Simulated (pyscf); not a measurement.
Optimised with ωB97X-D3(BJ)/def2-SVP in PySCF.

Problem. Estimate the classical barrier height and the reaction energy of `[Cl][GeH2][GeH2]` [doublet] → `[GeH2]` [singlet] + `[Cl][GeH2]` [doublet] at ωB97M-D3(BJ)/def2-TZVP. The step runs on the doublet surface, breaks Ge–Ge and forms none; take the reactant's lowest minimum found as zero.

Solution. ΔE‡ = 1.62 eV, ΔE = +1.97 eV. Zero-point energy shifts the barrier by -0.10 eV. It is a bond scission, with an imaginary mode of 225i cm⁻¹. On the product side the descent ends in an adduct with a Cl–Ge contact, 0.80 eV under the separated species and 0.22 eV under the saddle at ωB97X-D3(BJ)/def2-TZVP. At ωB97M-D3(BJ) the saddle lies under the separated products, which points to a path from their complex (located at ωB97X-D3(BJ) alone), and parting the products costs more than the saddle. At ωB97X-D3(BJ)/def2-TZVP the barrier from the zero used here is 1.81 eV. This is the saddle that the search found; another between the same sides may lie lower. Elements up to Kr have no core potential and no relativistic terms here.
